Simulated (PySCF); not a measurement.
C5H5FSi, SMILES C#C[Si](C)(F)C#C. Heavy atoms are numbered as in [CH:1]#[C:2][Si:3]([CH3:4])([F:5])[C:6]#[CH:7]. Hydrogens are named by the atom that carries them.

The structure is a stationary point at ωB97X-D3(BJ)/def2-SVP.

All values below come from r2SCAN/def2-TZVP run with PySCF.

ESP charges are fitted to the potential on shells at 1.4 to 2.0 van der Waals radii. Atomic charges (e), one atom of each kind:

```json
[
 {"atom": "C1 (CH)", "IAO": "-0.17", "ESP fit": "-0.27", "meta-Löwdin": "-0.13", "Mulliken": "-0.13"},
 {"atom": "C2", "IAO": "-0.37", "ESP fit": "-0.28", "meta-Löwdin": "-0.32", "Mulliken": "-0.22"},
 {"atom": "Si3", "IAO": "1.43", "ESP fit": "1.05", "meta-Löwdin": "1.24", "Mulliken": "0.67"},
 {"atom": "C4 (CH3)", "IAO": "-0.77", "ESP fit": "-0.87", "meta-Löwdin": "-0.63", "Mulliken": "-0.47"},
 {"atom": "F5", "IAO": "-0.53", "ESP fit": "-0.33", "meta-Löwdin": "-0.50", "Mulliken": "-0.32"},
 {"atom": "H on C1", "IAO": "0.21", "ESP fit": "0.29", "meta-Löwdin": "0.18", "Mulliken": "0.19"},
 {"atom": "H on C4", "IAO": "0.17", "ESP fit": "0.23", "meta-Löwdin": "0.14", "Mulliken": "0.14"}
]
```

Computed Mayer and Wiberg (Löwdin basis) orders of the bonds:
```
bond    Mayer  Wiberg
------  -----  ------
C1–C2    2.70    3.00
C2–Si3   1.02    1.08
Si3–C4   1.02    1.18
Si3–F5   1.10    1.64
Si3–C6   1.02    1.08
C6–C7    2.70    3.00
```
